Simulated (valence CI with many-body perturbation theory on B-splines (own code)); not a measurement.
Sensitivity of CI+MBPT for Ds46+

Calculated by configuration interaction combined with many-body perturbation theory (CI+MBPT): four valence electrons over a frozen Dirac-Fock core [Kr] 4d10 4f14, radial functions for each j: 6 s, 6 p, 5 d, 3 f, 1 g, with the one-electron correlation potential Σ1, the two-electron term Σ2, the three-electron term Σ3, Breit, model QED; selected CI, second order for the rest, scaled by the run's own slope (own B-spline code, finite nucleus).

The last digits are not significant, and no measured levels were compared; by estimate large intervals hold to a few tenths of a per cent, small ones and those within an open d or f shell to about a per cent. The list stops below the first excitations out of the core. The start configuration was taken from a lighter ion of the sequence.

The reference run has the lowest level (5s^2 5p1/2^2) J=0 and an ionisation energy of 2129.11 eV. Its largest variational space holds 4862 state functions.

Levels are named by their leading jj configuration (3d3/2^4 stands for four electrons in 3d with j = 3/2), which in mixed levels can hold well under half, so a name can repeat and another be missing.

Changed runs:
A. Breit term on → off; QED terms on → off; factor on the speed of light 1 → 10
B. highest l with Σ1, explicit Σ2 and valence Breit (higher l get mean screening factors) 3 → 1; Breit term on → off; QED terms on → off
C. scale of Σ1 1 → 0.9
D. logarithmic knot step 0.27 → 0.8 (bad on purpose)

Excitation energies of the reference run in cm⁻¹, and shifts in cm⁻¹:

| Level | Reference | A | B | C | D |
| --- | --- | --- | --- | --- | --- |
| (5s^2 5p1/2 5p3/2) J=1 | 1896560 | -1891620 | +21026 | -888 | +3646 |
| (5s^2 5p1/2 5p3/2) J=2 | 1924060 | -1912059 | +21185 | -888 | +3625 |
| (5s 5p1/2^2 5p3/2) J=2 | 2764120 |  | +22193 | -807 | +1729 |
| (5s 5p1/2^2 5p3/2) J=1 | 2856830 | -2181920 | +21549 | -812 | +1604 |
| Ionisation energy (eV) | 2129.11 | -279.85 | +4.69 | -0.35 | -0.11 |

A blank means that the level has no clear partner in that run.

Cost: 5 timed runs behind this took 37 to 64 s of wall time each (median 62 s), on one thread of Intel Xeon Platinum 8488C (Sapphire Rapids). The hosts were shared, so the times are rough.
